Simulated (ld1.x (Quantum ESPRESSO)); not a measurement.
# Building the RRKJ potential for plutonium (LDA (PZ), fully relativistic).

| Item | Value |
| --- | --- |
| Element | Pu |
| Generator | ld1.x (Quantum ESPRESSO) 7.5 |
| Type | norm-conserving RRKJ (Kleinman–Bylander form) |
| Functional | LDA (PZ) |
| Relativity | fully relativistic |
| Frozen core | [Xe] 4f14 5d10 |
| Valence charge | 16 |
| Reference configuration | 5f6 6s2 6p6 6d0 7s1.5 7p0 (charge +0.5) |
| Partial waves | 6s (bound): rc 1.45 bohr; 6p (bound): rc 2.65 bohr; 5f (bound): rc 1.05 bohr; 6d (bound, empty): rc 3.00 bohr |
| Local potential | the d channel |
| Core correction | a·sin(br)/r model core inside 0.60 bohr |
| rho0 | 0.02 |

Open shells are filled in proportion to 2j + 1 (rel_dist='average').

Occupied shells without a wave of their own: 7s. They enter only through the test configuration that unscreens the potential, and ld1.x also counts them in the model core charge.

Poles of the logarithmic derivatives, all-electron (AE) and pseudo (PS). s: poles at -3.8, 1.5 (AE) and -3.8, 0.2, 2.8 (PS) Ry. p1/2: poles at -2.4, 2.5 (AE) and -2.4, 2.3 (PS) Ry. p3/2: poles at -1.5, 3.3 (AE) and -1.5, 2.7 (PS) Ry. d3/2: poles at 0.4 (AE) and 0.5, 5.0 (PS) Ry. d5/2: poles at 0.5 (AE) and 0.5, 5.0 (PS) Ry. f5/2: poles at -0.3, 3.1 (AE) and -0.3, 3.5 (PS) Ry. f7/2: poles at -0.3, 3.2 (AE) and -0.3, 3.6 (PS) Ry. Test radius 3.24 bohr.

* Ghost test: no extra level below or beside the all-electron valence levels (s, p1/2, p3/2, f5/2, f7/2, d3/2, d5/2 tested) (spherical-Bessel basis up to 400 Ry, 20 bohr box)
* Configuration tests: no test is counted, since the test run did not reproduce the reference configuration

The potential misses its own reference levels by up to 1.1 eV, so it is not fit for use. ld1.x takes every shell without a wave as core, so the model core holds the 7s electrons as well and exchange and correlation see them twice. This cancels in the reference configuration, but the file is broken for other ones, and its errors say nothing about a proper core correction.

Cost: the calculation behind this took 8.8 s on one thread (processor not recorded).
